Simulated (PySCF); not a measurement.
PySCF input file for Si(NH2)4 (H8N4Si), SMILES N[Si](N)(N)N, PBE/def2-TZVP. The structure is a stationary point at B3LYP-D3(BJ)/def2-SVP. The values are those of a single conformer.

```python
import numpy as np
from pyscf import gto, scf, dft, lo
from pyscf.data import radii
from pyscf.prop.polarizability import rks as pol

mol = gto.M(
    atom='''
    N     1.34018225   -0.19337308    1.08472442
    Si    0.00000000   -0.00000000    0.00000000
    N     0.19337309    1.34018227   -1.08472438
    N    -1.34018227    0.19337307    1.08472438
    N    -0.19337306   -1.34018225   -1.08472442
    H     2.28366979   -0.18844217    0.70949257
    H     1.26344503   -0.85590436    1.85102972
    H     0.18844217    2.28366981   -0.70949252
    H     0.85590436    1.26344507   -1.85102969
    H    -2.28366981    0.18844216    0.70949252
    H    -1.26344506    0.85590432    1.85102971
    H    -0.85590432   -1.26344503   -1.85102974
    H    -0.18844215   -2.28366979   -0.70949257
    ''',
    basis='def2-TZVP',
    charge=0,
    spin=0,
    symmetry=True,
    max_memory=1600,
    verbose=4,
)
mf = dft.RKS(mol, xc='pbe').density_fit(auxbasis='def2-universal-jkfit')
mf.grids.level = 3
mf.conv_tol = 1e-10
mf.max_cycle = 100
mf.kernel()
mf.analyze()

dm = mf.make_rdm1()
dma, dmb = (dm[0], dm[1]) if dm.ndim == 3 else (dm / 2, dm / 2)
S, Zs, sl = mol.intor('int1e_ovlp'), mol.atom_charges(), mol.aoslice_by_atom()[:, 2:]
def atom_sum(d, blocks=sl):
    return np.array([d[p0:p1].sum() for p0, p1 in blocks])
pop = {'Mulliken': (atom_sum(np.diag(dma @ S)), atom_sum(np.diag(dmb @ S)))}
for name, c in (('lowdin', lo.orth_ao(mol, 'lowdin', pre_orth_ao=None)), ('meta_lowdin', lo.orth_ao(mol, 'meta_lowdin'))):
    c = S @ c
    pop[name] = (atom_sum(np.diag(c.T @ dma @ c)), atom_sum(np.diag(c.T @ dmb @ c)))
orbo = mf.mo_coeff[:, mf.mo_occ > 0]
c = S @ lo.vec_lowdin(lo.iao.iao(mol, orbo), S)
ref = lo.iao.reference_mol(mol).aoslice_by_atom()[:, 2:]
pop['IAO'] = (atom_sum(np.diag(c.T @ dma @ c), ref), atom_sum(np.diag(c.T @ dmb @ c), ref))
for name, (a, b) in pop.items():
    print(name, 'charges', (Zs - a - b).round(4), 'spin', (a - b).round(4))
PS, RS = (dma + dmb) @ S, (dma - dmb) @ S
mayer = np.array([[(PS[a:b, c:d] * PS[c:d, a:b].T + RS[a:b, c:d] * RS[c:d, a:b].T).sum() for c, d in sl] for a, b in sl])
c = S @ lo.orth_ao(mol, 'lowdin', pre_orth_ao=None)
wa, wb = c.T @ dma @ c, c.T @ dmb @ c
wiberg = np.array([[2 * (wa[a:b, e:f]**2 + wb[a:b, e:f]**2).sum() for e, f in sl] for a, b in sl])
for i in range(mol.natm):
    for j in range(i):
        if max(mayer[i, j], wiberg[i, j]) > 0.1:
            print(f'bond order {mol.atom_symbol(j)}{j + 1}-{mol.atom_symbol(i)}{i + 1}: Mayer {mayer[i, j]:.3f}, Wiberg (Lowdin) {wiberg[i, j]:.3f}')
# multipoles about the centre of nuclear charge
Zn = np.array([gto.charge(mol.atom_pure_symbol(i)) for i in range(mol.natm)])
O = Zn @ mol.atom_coords() / Zn.sum()
R = mol.atom_coords() - O
with mol.with_common_orig(O):
    r, rr = mol.intor('int1e_r'), mol.intor('int1e_rr').reshape(3, 3, mol.nao, mol.nao)
dip = (Zs @ R - np.einsum('xij,ij->x', r, dma + dmb)) * 2.541746473
q2 = np.einsum('a,ax,ay->xy', Zs, R, R) - np.einsum('xyij,ij->xy', rr, dma + dmb)
quad = (1.5 * q2 - 0.5 * np.trace(q2) * np.eye(3)) * 1.3450342
print('dipole / D', dip.round(4), 'traceless quadrupole (Buckingham) / D A', quad.round(4))
# charges fitted to the electrostatic potential on shells of 1.4 to 2.0 van der Waals radii
rv = radii.VDW[Zn]
leb = dft.LebedevGrid.MakeAngularGrid(50)[:, :3]
pts = np.vstack([p for s in (1.4, 1.6, 1.8, 2.0) for i in range(mol.natm) for p in [mol.atom_coord(i) + s * rv[i] * leb]
                 for p in [p[(np.linalg.norm(p[:, None] - mol.atom_coords(), axis=2) >= s * rv - 1e-6).all(1)]]])
A = 1 / np.linalg.norm(pts[:, None] - mol.atom_coords(), axis=2)
V = A @ Zs - np.hstack([np.einsum('gij,ij->g', mol.intor('int1e_grids', grids=p), dma + dmb) for p in np.array_split(pts, 40)])
n = mol.natm
esp = np.linalg.solve(np.block([[A.T @ A, np.ones((n, 1))], [np.ones((1, n)), np.zeros((1, 1))]]), np.r_[A.T @ V, mol.charge])[:n]
print('ESP charges', esp.round(4))
p = pol.Polarizability(mf)
p.max_cycle_cphf = 60
try:
    alpha = p.polarizability()
except RuntimeError as err:
    print('polarisability failed:', err)
```

Output:

```
PySCF version 2.14.0

[INPUT] verbose = 4
[INPUT] num. atoms = 13
[INPUT] num. electrons = 50
[INPUT] charge = 0
[INPUT] spin (= nelec alpha-beta = 2S) = 0
[INPUT] symmetry True subgroup None
[INPUT] Mole.unit = angstrom
[INPUT] Symbol           X                Y                Z      unit          X                Y                Z       unit  Magmom
[INPUT]  1 N      1.340182250000  -0.193373080000   1.084724420000 AA    2.532577409503  -0.365422161064   2.049832074428 Bohr   0.0
[INPUT]  2 Si     0.000000000000   0.000000000000   0.000000000000 AA    0.000000000000   0.000000000000   0.000000000000 Bohr   0.0
[INPUT]  3 N      0.193373090000   1.340182270000  -1.084724380000 AA    0.365422179961   2.532577447298  -2.049831998839 Bohr   0.0
[INPUT]  4 N     -1.340182270000   0.193373070000   1.084724380000 AA   -2.532577447298   0.365422142166   2.049831998839 Bohr   0.0
[INPUT]  5 N     -0.193373060000  -1.340182250000  -1.084724420000 AA   -0.365422123269  -2.532577409503  -2.049832074428 Bohr   0.0
[INPUT]  6 H      2.283669790000  -0.188442170000   0.709492570000 AA    4.315510462043  -0.356104091619   1.340746644714 Bohr   0.0
[INPUT]  7 H      1.263445030000  -0.855904360000   1.851029720000 AA    2.387565080143  -1.617424829221   3.497939219230 Bohr   0.0
[INPUT]  8 H      0.188442170000   2.283669810000  -0.709492520000 AA    0.356104091619   4.315510499838  -1.340746550227 Bohr   0.0
[INPUT]  9 H      0.855904360000   1.263445070000  -1.851029690000 AA    1.617424829221   2.387565155732  -3.497939162539 Bohr   0.0
[INPUT] 10 H     -2.283669810000   0.188442160000   0.709492520000 AA   -4.315510499838   0.356104072721   1.340746550227 Bohr   0.0
[INPUT] 11 H     -1.263445060000   0.855904320000   1.851029710000 AA   -2.387565136835   1.617424753632   3.497939200333 Bohr   0.0
[INPUT] 12 H     -0.855904320000  -1.263445030000  -1.851029740000 AA   -1.617424753632  -2.387565080143  -3.497939257025 Bohr   0.0
[INPUT] 13 H     -0.188442150000  -2.283669790000  -0.709492570000 AA   -0.356104053824  -4.315510462043  -1.340746644714 Bohr   0.0

nuclear repulsion = 259.801467968817
point group symmetry = S4, use subgroup C2
symmetry origin: [3.02356181e-09 3.02356177e-09 4.44089210e-18]
symmetry axis x: [ 9.25474209e-01  3.78810624e-01 -1.23920079e-08]
symmetry axis y: [-3.78810624e-01  9.25474209e-01 -6.41646611e-09]
symmetry axis z: [9.03785816e-09 1.06324979e-08 1.00000000e+00]
num. orbitals of irrep A = 105
num. orbitals of irrep B = 104
number of shells = 89
number of NR pGTOs = 311
number of NR cGTOs = 209
basis = def2-TZVP
ecp = {}


[settings echo left out]
init E= -513.351672496573
HOMO (A) = -0.307968129098408  LUMO (A) = -0.0376759670024462  gap/eV = 7.35502
cycle= 1 E= -512.931325505913  delta_E= 0.42  |g|= 0.989  |ddm|= 2.57
HOMO (A) = -0.0564238139259821  LUMO (A) = 0.0368474730161061  gap/eV = 2.53804
cycle= 2 E= -512.415638704117  delta_E= 0.516  |g|= 1.79  |ddm|=  3.4
HOMO (A) = -0.201602069201045  LUMO (A) = -0.00434422904366727  gap/eV = 5.36766
cycle= 3 E= -513.13974479716  delta_E= -0.724  |g|= 0.0537  |ddm|= 2.73
HOMO (A) = -0.193307107740767  LUMO (A) = -0.000559460496642572  gap/eV = 5.24493
cycle= 4 E= -513.140250502055  delta_E= -0.000506  |g|= 0.0235  |ddm|= 0.0886
HOMO (A) = -0.194259718980707  LUMO (A) = -0.00112947092840443  gap/eV = 5.25534
cycle= 5 E= -513.140347578017  delta_E= -9.71e-05  |g|= 0.00628  |ddm|= 0.0255
HOMO (A) = -0.194136247332285  LUMO (A) = -0.00111014070976267  gap/eV = 5.25251
cycle= 6 E= -513.140357031667  delta_E= -9.45e-06  |g|= 0.000722  |ddm|= 0.00569
HOMO (A) = -0.194243321893305  LUMO (A) = -0.00116496630604956  gap/eV = 5.25393
cycle= 7 E= -513.14035717891  delta_E= -1.47e-07  |g|= 8.8e-05  |ddm|= 0.00117
HOMO (A) = -0.194234995241904  LUMO (A) = -0.00116133780047889  gap/eV = 5.25380
cycle= 8 E= -513.140357181103  delta_E= -2.19e-09  |g|= 1.24e-05  |ddm|= 0.000132
HOMO (A) = -0.194234624441167  LUMO (A) = -0.00116075690013062  gap/eV = 5.25381
cycle= 9 E= -513.140357181135  delta_E= -3.21e-11  |g|= 2.18e-06  |ddm|= 1.24e-05
HOMO (A) = -0.19423454957828  LUMO (A) = -0.00116079401126612  gap/eV = 5.25380
Extra cycle  E= -513.140357181131  delta_E= 3.41e-12  |g|= 1.81e-06  |ddm|= 3.3e-06
converged SCF energy = -513.140357181131
**** SCF Summaries ****
Total Energy =                        -513.140357181131321
Nuclear Repulsion Energy =             259.801467968816667
One-electron Energy =                -1222.234341133439784
Two-electron Energy =                  449.292515983491739
Two-electron Coulomb Energy =          500.594902907330948
DFT Exchange-Correlation Energy =      -51.302386923839187
HOMO-LUMO gap [eV] =                     5.253804493065152
Wave-function symmetry = A
occupancy for each irrep:      A    B
                              13   12
**** MO energy ****
MO #1 (A #1), energy= -65.3969866142169 occ= 2
MO #2 (A #2), energy= -13.9424088828312 occ= 2
MO #3 (A #3), energy= -13.9424054027824 occ= 2
[...]
pop of  1 Si 3px          0.64147
pop of  1 Si 3py          0.64147
pop of  1 Si 3pz          0.58731
pop of  1 Si 4px          0.00973
pop of  1 Si 4py          0.00973
pop of  1 Si 4pz          0.00973
pop of  1 Si 5px          0.00156
pop of  1 Si 5py          0.00156
pop of  1 Si 5pz          0.00180
pop of  1 Si 6px          0.00022
pop of  1 Si 6py          0.00022
pop of  1 Si 6pz          0.00026
pop of  1 Si 3dxy         0.02558
pop of  1 Si 3dyz         0.01464
pop of  1 Si 3dz^2        0.00979
pop of  1 Si 3dxz         0.01464
pop of  1 Si 3dx2-y2      0.00666
pop of  1 Si 4dxy         0.00061
pop of  1 Si 4dyz         0.00367
pop of  1 Si 4dz^2        0.00173
pop of  1 Si 4dxz         0.00367
pop of  1 Si 4dx2-y2      0.00247
pop of  1 Si 4f-3         0.00022
pop of  1 Si 4f-2         0.00147
pop of  1 Si 4f-1         0.00078
pop of  1 Si 4f+0         0.00021
pop of  1 Si 4f+1         0.00078
pop of  1 Si 4f+2         0.00113
pop of  1 Si 4f+3         0.00022
pop of  2 N 1s            1.99989
pop of  2 N 2s            1.35579
pop of  2 N 3s            0.00354
pop of  2 N 4s            0.00255
pop of  2 N 5s            0.00024
pop of  2 N 2px           1.63285
pop of  2 N 2py           1.30051
pop of  2 N 2pz           1.41163
pop of  2 N 3px           0.02070
pop of  2 N 3py           0.00205
pop of  2 N 3pz           0.00956
pop of  2 N 4px           0.00109
pop of  2 N 4py           0.00085
pop of  2 N 4pz           0.00115
pop of  2 N 3dxy          0.00037
pop of  2 N 3dyz          0.00175
pop of  2 N 3dz^2         0.00028
pop of  2 N 3dxz          0.00246
pop of  2 N 3dx2-y2       0.00226
pop of  2 N 4dxy          0.00009
pop of  2 N 4dyz          0.00021
pop of  2 N 4dz^2         0.00023
pop of  2 N 4dxz          0.00030
pop of  2 N 4dx2-y2       0.00027
pop of  2 N 4f-3          0.00028
pop of  2 N 4f-2          0.00011
pop of  2 N 4f-1          0.00011
pop of  2 N 4f+0          0.00013
pop of  2 N 4f+1          0.00036
pop of  2 N 4f+2          0.00093
pop of  2 N 4f+3          0.00012
pop of  3 N 1s            1.99989
pop of  3 N 2s            1.35579
pop of  3 N 3s            0.00354
pop of  3 N 4s            0.00255
pop of  3 N 5s            0.00024
pop of  3 N 2px           1.30051
pop of  3 N 2py           1.63285
pop of  3 N 2pz           1.41163
pop of  3 N 3px           0.00205
pop of  3 N 3py           0.02070
pop of  3 N 3pz           0.00956
pop of  3 N 4px           0.00085
pop of  3 N 4py           0.00109
pop of  3 N 4pz           0.00115
pop of  3 N 3dxy          0.00037
pop of  3 N 3dyz          0.00246
pop of  3 N 3dz^2         0.00028
pop of  3 N 3dxz          0.00175
pop of  3 N 3dx2-y2       0.00226
pop of  3 N 4dxy          0.00009
pop of  3 N 4dyz          0.00030
pop of  3 N 4dz^2         0.00023
pop of  3 N 4dxz          0.00021
pop of  3 N 4dx2-y2       0.00027
pop of  3 N 4f-3          0.00012
pop of  3 N 4f-2          0.00011
pop of  3 N 4f-1          0.00036
pop of  3 N 4f+0          0.00013
pop of  3 N 4f+1          0.00011
pop of  3 N 4f+2          0.00093
pop of  3 N 4f+3          0.00028
pop of  4 N 1s            1.99989
pop of  4 N 2s            1.35579
pop of  4 N 3s            0.00354
pop of  4 N 4s            0.00255
pop of  4 N 5s            0.00024
pop of  4 N 2px           1.63285
pop of  4 N 2py           1.30051
pop of  4 N 2pz           1.41163
pop of  4 N 3px           0.02070
pop of  4 N 3py           0.00205
pop of  4 N 3pz           0.00956
pop of  4 N 4px           0.00109
pop of  4 N 4py           0.00085
pop of  4 N 4pz           0.00115
pop of  4 N 3dxy          0.00037
pop of  4 N 3dyz          0.00175
pop of  4 N 3dz^2         0.00028
pop of  4 N 3dxz          0.00246
pop of  4 N 3dx2-y2       0.00226
pop of  4 N 4dxy          0.00009
pop of  4 N 4dyz          0.00021
pop of  4 N 4dz^2         0.00023
pop of  4 N 4dxz          0.00030
pop of  4 N 4dx2-y2       0.00027
pop of  4 N 4f-3          0.00028
pop of  4 N 4f-2          0.00011
pop of  4 N 4f-1          0.00011
pop of  4 N 4f+0          0.00013
pop of  4 N 4f+1          0.00036
pop of  4 N 4f+2          0.00093
pop of  4 N 4f+3          0.00012
pop of  5 H 1s            0.75821
pop of  5 H 2s            0.00484
pop of  5 H 3s            0.00381
pop of  5 H 2px           0.00053
pop of  5 H 2py           0.00128
pop of  5 H 2pz           0.00067
pop of  6 H 1s            0.75620
pop of  6 H 2s            0.00494
pop of  6 H 3s            0.00384
pop of  6 H 2px           0.00022
pop of  6 H 2py           0.00142
pop of  6 H 2pz           0.00093
pop of  7 H 1s            0.75821
pop of  7 H 2s            0.00484
pop of  7 H 3s            0.00381
pop of  7 H 2px           0.00128
pop of  7 H 2py           0.00053
pop of  7 H 2pz           0.00067
pop of  8 H 1s            0.75620
pop of  8 H 2s            0.00494
pop of  8 H 3s            0.00384
pop of  8 H 2px           0.00142
pop of  8 H 2py           0.00022
pop of  8 H 2pz           0.00093
pop of  9 H 1s            0.75821
pop of  9 H 2s            0.00484
pop of  9 H 3s            0.00381
pop of  9 H 2px           0.00053
pop of  9 H 2py           0.00128
pop of  9 H 2pz           0.00067
pop of  10 H 1s           0.75620
pop of  10 H 2s           0.00494
pop of  10 H 3s           0.00384
pop of  10 H 2px          0.00022
pop of  10 H 2py          0.00142
pop of  10 H 2pz          0.00093
pop of  11 H 1s           0.75620
pop of  11 H 2s           0.00494
pop of  11 H 3s           0.00384
pop of  11 H 2px          0.00142
pop of  11 H 2py          0.00022
pop of  11 H 2pz          0.00093
pop of  12 H 1s           0.75821
pop of  12 H 2s           0.00484
pop of  12 H 3s           0.00381
pop of  12 H 2px          0.00128
pop of  12 H 2py          0.00053
pop of  12 H 2pz          0.00067
 [note: PySCF takes these on meta-Lowdin orbitals]
 ** Mulliken atomic charges  **
charge of    0N =     -0.75266
charge of    1Si =      1.15817
charge of    2N =     -0.75266
charge of    3N =     -0.75266
charge of    4N =     -0.75266
charge of    5H =      0.23067
charge of    6H =      0.23245
charge of    7H =      0.23067
charge of    8H =      0.23245
charge of    9H =      0.23067
charge of   10H =      0.23245
charge of   11H =      0.23245
charge of   12H =      0.23067
Dipole moment(X, Y, Z, Debye): -0.00000, -0.00000, -0.00000
Mulliken charges [-0.5693  0.5136 -0.5693 -0.5693 -0.5693  0.2191  0.2218  0.2191  0.2218
  0.2191  0.2218  0.2218  0.2191] spin [0. 0. 0. 0. 0. 0. 0. 0. 0. 0. 0. 0. 0.]
lowdin charges [-0.2463 -0.2329 -0.2463 -0.2463 -0.2463  0.1514  0.1532  0.1514  0.1532
  0.1514  0.1532  0.1532  0.1514] spin [0. 0. 0. 0. 0. 0. 0. 0. 0. 0. 0. 0. 0.]
meta_lowdin charges [-0.7527  1.1582 -0.7527 -0.7527 -0.7527  0.2307  0.2324  0.2307  0.2324
  0.2307  0.2324  0.2324  0.2307] spin [0. 0. 0. 0. 0. 0. 0. 0. 0. 0. 0. 0. 0.]
IAO charges [-0.8728  1.3765 -0.8728 -0.8728 -0.8728  0.2633  0.2653  0.2633  0.2653
  0.2633  0.2653  0.2653  0.2633] spin [0. 0. 0. 0. 0. 0. 0. 0. 0. 0. 0. 0. 0.]
bond order N1-Si2: Mayer 1.157, Wiberg (Lowdin) 1.470
bond order Si2-N3: Mayer 1.157, Wiberg (Lowdin) 1.470
bond order Si2-N4: Mayer 1.157, Wiberg (Lowdin) 1.470
bond order Si2-N5: Mayer 1.157, Wiberg (Lowdin) 1.470
bond order N1-H6: Mayer 0.924, Wiberg (Lowdin) 0.959
bond order N1-H7: Mayer 0.918, Wiberg (Lowdin) 0.957
bond order N3-H8: Mayer 0.924, Wiberg (Lowdin) 0.959
bond order N3-H9: Mayer 0.918, Wiberg (Lowdin) 0.957
bond order N4-H10: Mayer 0.924, Wiberg (Lowdin) 0.959
bond order N4-H11: Mayer 0.918, Wiberg (Lowdin) 0.957
bond order N5-H12: Mayer 0.918, Wiberg (Lowdin) 0.957
bond order N5-H13: Mayer 0.924, Wiberg (Lowdin) 0.959
dipole / D [-0. -0. -0.] traceless quadrupole (Buckingham) / D A [[ 1.5747 -0.      0.    ]
 [-0.      1.5747 -0.    ]
 [ 0.     -0.     -3.1494]]
ESP charges [-1.1013  1.3071 -1.1013 -1.1013 -1.1013  0.3731  0.4014  0.3731  0.4014
  0.3731  0.4014  0.4014  0.3731]
Isotropic polarizability 57.5766833772
Polarizability anisotropy 1.92307319734
```

The run converged.
